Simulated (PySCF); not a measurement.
Isomers of C5H10F2Si, mass 136.052 u with the commonest isotopes. The calculation used CAM-B3LYP/def2-SVPD in PySCF (dipole) on a GFN2-xTB geometry, gas phase. One conformer each, none proved a minimum here; rigid rotors.

Question: Order these by rotational constant A, smallest first.
A. `[CH3:1]/[C:2]([CH2:3][F:4])=[C:5](/[SiH3:6])[CH2:7][F:8]` with C1–C2–C3–F4 59°, C2–C5–C7–F8 165°
B. `[CH3:1][CH2:2][CH:3]1[CH2:4][Si:5]([F:6])([F:7])[CH2:8]1` with C1–C2–C3–C4 -69°
C. `[F:1][CH:2]([F:3])[C@H:4]1[CH2:5][CH2:6][SiH2:7][CH2:8]1` with F1–C2–C4–C5 178°, C2–C4–C5–C6 174°, C4–C5–C6–Si7 -38°, C5–C6–Si7–C8 13°, C6–Si7–C8–C4 14°

Answer: A (2350 MHz), C (3436 MHz), B (3811 MHz).

Question: Order these by dipole moment, largest first.
A. `[CH3:1][CH2:2][CH:3]1[CH2:4][Si:5]([F:6])([F:7])[CH2:8]1` with C1–C2–C3–C4 -69°
B. `[F:1][CH:2]([F:3])[C@H:4]1[CH2:5][CH2:6][SiH2:7][CH2:8]1` with F1–C2–C4–C5 178°, C2–C4–C5–C6 174°, C4–C5–C6–Si7 -38°, C5–C6–Si7–C8 13°, C6–Si7–C8–C4 14°
C. `[CH3:1]/[C:2]([CH2:3][F:4])=[C:5](/[SiH3:6])[CH2:7][F:8]` with C1–C2–C3–F4 59°, C2–C5–C7–F8 165°

Answer: A (2.89 D), B (2.37 D), C (1.63 D).

Question: Order these by rotational constant B, smallest first.
A. `[F:1][CH:2]([F:3])[C@H:4]1[CH2:5][CH2:6][SiH2:7][CH2:8]1` with F1–C2–C4–C5 178°, C2–C4–C5–C6 174°, C4–C5–C6–Si7 -38°, C5–C6–Si7–C8 13°, C6–Si7–C8–C4 14°
B. `[CH3:1]/[C:2]([CH2:3][F:4])=[C:5](/[SiH3:6])[CH2:7][F:8]` with C1–C2–C3–F4 59°, C2–C5–C7–F8 165°
C. `[CH3:1][CH2:2][CH:3]1[CH2:4][Si:5]([F:6])([F:7])[CH2:8]1` with C1–C2–C3–C4 -69°

Answer: C (861.4 MHz), A (998.0 MHz), B (1050 MHz).

```csv
SMILES,point group,Ia (u·Å²),Ib (u·Å²),Ic (u·Å²),κ,μa (D),μb (D),μc (D)
FC(F)[C@H]1CC[SiH2]C1,C1,147.10,506.41,621.12,-0.86,2.18,0.38,0.85
CCC1C[Si](F)(F)C1,C1,132.60,586.71,597.96,-0.99,2.84,0.42,0.33
C/C(CF)=C(/[SiH3])CF,C1,215.09,481.23,662.40,-0.64,0.46,1.23,0.97
```

Cost: 3 timed runs behind this (TDDFT CAM-B3LYP/def2-SVPD; inputs of 18 atoms) needed 87 s to 2.2 min of wall time each, on one thread of Arm Neoverse N1 or Arm Neoverse V1. The hosts were shared, so the times are rough.
